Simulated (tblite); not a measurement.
Compound: C5H4BN.
Numbering: `[N:1]#[C:2][C:3]1=[CH:4][CH:5]=[CH:6][BH:7]1` (hydrogens: H8 on C4; H9 on C5; H10 on C6; H11 on B7)

Computed with GFN2-xTB (tblite), gas phase: L-BFGS steps from a force-field or distance-geometry start until the largest atomic force falls under 0.01 eV/Å.

Step 8: E = -456.5315 eV
```
atom  x, y, z in Å  |  force x, y, z in eV/Å
N1      3.4273    0.3250   -0.1585   -0.037  -0.040   0.006
C2      2.2886    0.1787   -0.0882    0.011   0.022   0.019
C3      0.8977    0.0702    0.0036    0.040   0.056  -0.064
C4      0.1947   -1.0758   -0.1082   -0.033  -0.034  -0.019
C5     -1.2560   -0.8217    0.0171   -0.013   0.044   0.036
C6     -1.5149    0.4792    0.2199   -0.002   0.013  -0.114
B7     -0.1599    1.2560    0.1166    0.000  -0.001   0.034
H8      0.6040   -2.0618   -0.2755   -0.048   0.049   0.036
H9     -1.9845   -1.6152   -0.0486    0.066  -0.033   0.000
H10    -2.5140    0.8706    0.3157   -0.012  -0.043   0.053
H11     0.0224    2.3975   -0.0198    0.028  -0.033   0.014
```

Step 9: E = -456.5324 eV
```
atom  x, y, z in Å  |  force x, y, z in eV/Å
N1      3.4266    0.3237   -0.1586   -0.047  -0.036   0.015
C2      2.2876    0.1793   -0.0868    0.025   0.009  -0.006
C3      0.8968    0.0699    0.0015    0.057   0.093  -0.039
C4      0.1930   -1.0753   -0.1080    0.029  -0.040  -0.024
C5     -1.2551   -0.8208    0.0186   -0.045  -0.045  -0.002
C6     -1.5148    0.4788    0.2165   -0.037   0.111  -0.064
B7     -0.1597    1.2567    0.1162    0.000   0.005   0.019
H8      0.6019   -2.0607   -0.2748   -0.039   0.023   0.033
H9     -1.9808   -1.6161   -0.0491    0.040  -0.038   0.011
H10    -2.5140    0.8688    0.3176   -0.007  -0.039   0.038
H11     0.0239    2.3985   -0.0190    0.023  -0.043   0.020
```

Step 10: E = -456.5333 eV
```
atom  x, y, z in Å  |  force x, y, z in eV/Å
N1      3.4259    0.3218   -0.1585   -0.024  -0.028   0.022
C2      2.2868    0.1800   -0.0856    0.021  -0.004  -0.030
C3      0.8962    0.0704   -0.0014    0.054   0.108  -0.007
C4      0.1919   -1.0743   -0.1082    0.047  -0.041  -0.025
C5     -1.2549   -0.8207    0.0199   -0.037   0.024  -0.026
C6     -1.5154    0.4803    0.2119   -0.013   0.043  -0.025
B7     -0.1595    1.2573    0.1163   -0.012   0.010  -0.005
H8      0.5994   -2.0595   -0.2734   -0.020  -0.007   0.027
H9     -1.9765   -1.6176   -0.0493   -0.006  -0.060   0.021
H10    -2.5143    0.8664    0.3203   -0.034  -0.013   0.023
H11     0.0258    2.3986   -0.0179    0.023  -0.032   0.025
```

Step 11: E = -456.5339 eV
```
atom  x, y, z in Å  |  force x, y, z in eV/Å
N1      3.4254    0.3200   -0.1580    0.019  -0.022   0.023
C2      2.2864    0.1804   -0.0854    0.011  -0.005  -0.040
C3      0.8964    0.0723   -0.0035    0.005   0.049   0.008
C4      0.1920   -1.0735   -0.1087    0.041   0.020  -0.015
C5     -1.2552   -0.8198    0.0203   -0.014  -0.007  -0.048
C6     -1.5159    0.4817    0.2082   -0.025   0.023   0.009
B7     -0.1596    1.2579    0.1164   -0.014   0.009  -0.023
H8      0.5975   -2.0590   -0.2720   -0.002  -0.025   0.021
H9     -1.9739   -1.6199   -0.0490   -0.010  -0.038   0.029
H10    -2.5153    0.8646    0.3225   -0.034   0.002   0.009
H11     0.0275    2.3980   -0.0168    0.022  -0.006   0.028
```

**Question.** Estimate the geometry and energy of step 12. (The exact step hangs on the optimiser's Hessian estimate; all steps are aligned on step 11, rigid shifts and turns removed.)

**Answer.** E = -456.5343 eV, largest force 0.051 eV/Å
```
atom  x, y, z in Å  |  force x, y, z in eV/Å
N1      3.4254    0.3183   -0.1572    0.043  -0.019   0.020
C2      2.2862    0.1805   -0.0859    0.005   0.001  -0.038
C3      0.8964    0.0744   -0.0048   -0.018  -0.001   0.008
C4      0.1928   -1.0725   -0.1093    0.010   0.041  -0.010
C5     -1.2556   -0.8193    0.0197    0.009   0.005  -0.048
C6     -1.5167    0.4829    0.2059   -0.021  -0.030   0.019
B7     -0.1599    1.2586    0.1158   -0.019   0.004  -0.028
H8      0.5961   -2.0592   -0.2707    0.009  -0.016   0.019
H9     -1.9721   -1.6221   -0.0483   -0.006  -0.014   0.031
H10    -2.5165    0.8633    0.3242   -0.032   0.012   0.000
H11     0.0292    2.3978   -0.0154    0.020   0.017   0.027
```

The energy changes by -0.0004 eV. The first-order estimate −F·Δx gives -0.0006 eV and the mean of the old and new forces, exact on a quadratic surface, -0.0004 eV. The step makes an angle of 52° with the force vector and moves no atom by more than 0.003 Å.

What follows is the cost of the whole relaxation. On Arm Neoverse V1, one thread (shared host), this took 0.21 s wall.
